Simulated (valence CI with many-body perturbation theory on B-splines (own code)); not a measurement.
# Forbidden lines of Sg XCIII

Computed by valence CI with perturbative core correlation (CI+MBPT): four valence electrons over a frozen Dirac-Fock core [Ne], a basis of 11 s, 11 p, 10 d, 8 f, 5 g, 2 h functions for each j, with the one-electron correlation potential Σ1, the two-electron term Σ2, the three-electron term Σ3, Breit, model QED; selected CI, second order for the rest, scaled by the run's own slope (own B-spline code, finite nucleus).

The last digits are not significant, and no measured levels were compared; by estimate large intervals hold to a few tenths of a per cent, small ones and those within an open d or f shell to about a per cent. Among the levels kept, up to 700 cm⁻¹ of a level comes from second order outside the variational space, and about a tenth of that is noise between levels of different J, which matters for small intervals.

Lines 1 to 44 of 44 in falling wavelength, among levels below 64129 × 10³ cm⁻¹, chosen from the decays that carry over 1 % of a level's rate. Wavelengths and rates use the calculated energies. Electric multipoles are in the length gauge, E1 and E2 with the static RPA response of the core. Weak lines are less certain than strong ones. Lines between different terms over intervals too small for the method are left out, as are lines whose strength nearly cancels. The highest levels of a list are the least certain.

Levels are named by their leading jj configuration (3d3/2^4 stands for four electrons in 3d with j = 3/2), which in mixed levels can hold well under half, so a name can repeat and another be missing. Letters in brackets count levels of one name in rising energy.

```csv
λ vac (Å),Upper,Lower,Type,A (s⁻¹),Branch %
5.847,(3s 3p1/2 3p3/2 3d5/2) J=4 [a],(3s 3p1/2^2 3d5/2) J=3,M1,4.56e+10,10.2
5.777,(3s 3p1/2 3p3/2 3d3/2) J=0,(3s 3p1/2^2 3d3/2) J=1,M1,4.70e+10,8.4
5.769,(3s 3p1/2 3p3/2 3d3/2) J=1 [a],(3s 3p1/2^2 3d3/2) J=1,M1,4.42e+10,2.0
5.752,(3s 3p1/2 3p3/2 3d5/2) J=5,(3s 3p1/2^2 3d5/2) J=3,E2,5.60e+09,9.7
5.725,(3s 3p1/2 3p3/2 3d5/2) J=1 [a],(3s 3p1/2^2 3d5/2) J=2,M1,4.22e+10,1.1
5.710,(3s^2 3p3/2 3d5/2) J=4,(3s^2 3p1/2 3d5/2) J=3,M1,4.34e+10,46.9
5.710,(3s^2 3p3/2 3d5/2) J=4,(3s^2 3p1/2 3d5/2) J=3,E2,2.38e+09,2.6
5.704,(3s 3p1/2 3p3/2 3d3/2) J=4,(3s 3p1/2^2 3d3/2) J=2,E2,6.21e+09,2.7
5.699,(3s^2 3p3/2 3d5/2) J=4,(3s^2 3p1/2 3d5/2) J=2,E2,4.42e+09,4.8
5.678,(3s^2 3p1/2 3p3/2) J=1,(3s^2 3p1/2^2) J=0,M1,5.70e+10,100.0
5.653,(3s^2 3p3/2 3d5/2) J=2,(3s^2 3p1/2 3d5/2) J=2,M1,3.38e+10,1.9
5.645,(3s^2 3p1/2 3p3/2) J=2,(3s^2 3p1/2^2) J=0,E2,5.88e+09,100.0
5.638,(3s^2 3p3/2^2) J=2,(3s^2 3p1/2 3p3/2) J=2,M1,4.34e+10,18.7
5.638,(3s^2 3p3/2^2) J=2,(3s^2 3p1/2 3p3/2) J=2,E2,1.04e+10,4.5
5.606,(3s^2 3p3/2^2) J=2,(3s^2 3p1/2 3p3/2) J=1,M1,4.35e+10,18.7
5.606,(3s^2 3p3/2^2) J=2,(3s^2 3p1/2 3p3/2) J=1,E2,4.48e+09,1.9
5.557,(3s^2 3p3/2^2) J=0,(3s^2 3p1/2 3p3/2) J=2,E2,1.56e+10,8.3
5.533,(3s^2 3p3/2 3d5/2) J=1,(3s^2 3p1/2 3d5/2) J=2,M1,4.42e+10,1.4
5.526,(3s^2 3p3/2^2) J=0,(3s^2 3p1/2 3p3/2) J=1,M1,8.99e+10,48.0
4.364,(3s 3p1/2 3p3/2 3d3/2) J=4,(3s^2 3p1/2 3p3/2) J=2,E2,1.46e+10,6.4
4.343,(3s 3p1/2 3d3/2^2) J=3,(3s^2 3p1/2 3d3/2) J=2,E2,2.42e+10,2.5
4.329,(3s 3p1/2^2 3d3/2) J=2,(3s^2 3p1/2^2) J=0,E2,1.85e+10,11.8
4.316,(3p1/2^2 3d3/2^2) J=2,(3s 3p1/2^2 3d3/2) J=2,E2,3.59e+10,6.4
4.297,(3p1/2^2 3d3/2^2) J=2,(3s 3p1/2^2 3d3/2) J=1,E2,1.65e+10,3.0
4.266,(3p1/2^2 3d3/2 3d5/2) J=1,(3s 3p1/2^2 3d5/2) J=3,E2,2.55e+10,1.0
4.253,(3p1/2^2 3d3/2^2) J=0,(3s 3p1/2^2 3d3/2) J=2,E2,5.55e+10,10.7
3.750,(3s 3p1/2 3p3/2 3d5/2) J=1 [a],(3s^2 3p1/2 3p3/2) J=1,E2,5.06e+10,1.3
3.741,(3s 3p1/2 3d5/2^2) J=4 [b],(3s^2 3p1/2 3d5/2) J=3,E2,9.94e+10,2.2
3.740,(3p1/2^2 3d3/2 3d5/2) J=3,(3s 3p1/2^2 3d3/2) J=2,E2,3.27e+10,1.4
3.732,(3s 3p1/2 3d5/2^2) J=3 [b],(3s^2 3p1/2 3d5/2) J=2,E2,8.49e+10,1.3
3.729,(3s 3p1/2^2 3d5/2) J=2,(3s^2 3p1/2^2) J=0,E2,6.64e+10,3.0
3.728,(3s 3p1/2 3d5/2^2) J=2 [b],(3s^2 3p1/2 3d5/2) J=3,E2,7.91e+10,1.3
3.728,(3s 3p1/2 3d3/2 3d5/2) J=2 [b],(3s^2 3p1/2 3d3/2) J=2,E2,5.52e+10,1.0
3.726,(3p1/2^2 3d5/2^2) J=2,(3s 3p1/2^2 3d5/2) J=2,E2,8.39e+10,1.8
3.721,(3s 3p1/2 3d5/2^2) J=1 [a],(3s^2 3p1/2 3d5/2) J=2,E2,7.38e+10,1.2
3.718,(3p1/2^2 3d5/2^2) J=4,(3s 3p1/2^2 3d5/2) J=3,E2,6.80e+10,1.7
3.718,(3s 3p1/2 3d5/2^2) J=0,(3s^2 3p1/2 3d5/2) J=2,E2,5.77e+10,1.1
3.717,(3s 3p1/2 3d3/2 3d5/2) J=1 [b],(3s^2 3p1/2 3d3/2) J=2,E2,6.22e+10,1.3
3.715,(3p1/2^2 3d3/2 3d5/2) J=4,(3s 3p1/2^2 3d3/2) J=2,E2,4.90e+10,2.0
3.712,(3s 3p1/2 3d3/2 3d5/2) J=0,(3s^2 3p1/2 3d3/2) J=2,E2,6.78e+10,1.5
3.706,(3p1/2^2 3d3/2 3d5/2) J=2,(3s 3p1/2^2 3d3/2) J=1,E2,3.61e+10,1.5
3.694,(3p1/2^2 3d3/2 3d5/2) J=1,(3s 3p1/2^2 3d3/2) J=1,E2,4.89e+10,1.9
3.680,(3p1/2^2 3d5/2^2) J=0,(3s 3p1/2^2 3d5/2) J=2,E2,1.11e+11,2.1
2.217,(3s^2 3p1/2 4p1/2) J=0,(3s^2 3p1/2 3p3/2) J=2,E2,1.88e+12,1.5
```

Cost: the calculation behind this needed 2.2 min of wall time on one thread of AMD EPYC 7R43 (Zen 3). The host was shared with other jobs, which can slow a run.
